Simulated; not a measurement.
Polarisabilities and homonuclear dispersion coefficients (atomic units). Calculated with a radial shooting solver on a logarithmic mesh with Libxc functionals: scalar-relativistic Kohn-Sham, PBE, spin-unpolarised, spherical densities, finite nucleus; Fermi nuclear charge, rms radius of each element as measured or else 0.836 A^(1/3) + 0.57 fm. Response by self-consistent Sternheimer equations with the Hartree and adiabatic LDA kernel, the relativistic mass of each level held fixed and spin-orbit coupling left out. For heavy and open-shell atoms this level of theory can miss by tens of per cent. "Uncoupled" leaves out the induced potential. Quadrupole and octupole values are given only where no p, d or f shell is open.

species  configuration  alpha1 (bohr^3)  alpha1, uncoupled  alpha2 (bohr^5)  alpha3 (bohr^7)      C6      C8  recommended alpha1
K             [Ar] 4s1            280.5              350.3             7162           270900    3687  546100       289.7 +/- 0.3
Ca+           [Ar] 4s1            68.38              91.30             1567            10950   471.0   32570                   -
Sc2+          [Ar] 3d1            5.307              6.892                -                -   15.36       -                   -
Ti3+          [Ar] 3d1            2.354              3.346                -                -   6.074       -                   -
V4+           [Ar] 3d1            1.451              2.134                -                -   3.145       -                   -
Cr5+          [Ar] 3d1            1.003              1.500                -                -   1.829       -                   -
Mn6+          [Ar] 3d1           0.7367              1.110                -                -   1.142       -                   -
Fe7+          [Ar] 3d1           0.5617             0.8498                -                -  0.7488       -                   -
Co8+          [Ar] 3d1           0.4401             0.6673                -                -  0.5099       -                   -

Recommended values: Schwerdtfeger and Nagle, table of static dipole polarisabilities (2023 update), measured or computed.

Beside tabulated values, note that spin-unpolarised runs miss the spin-polarisation part of the exchange energy of open shells.

Timing: 9 timed runs behind this took 0.27 to 0.3 s of wall time each (median 0.29 s), on one thread (processor not recorded).
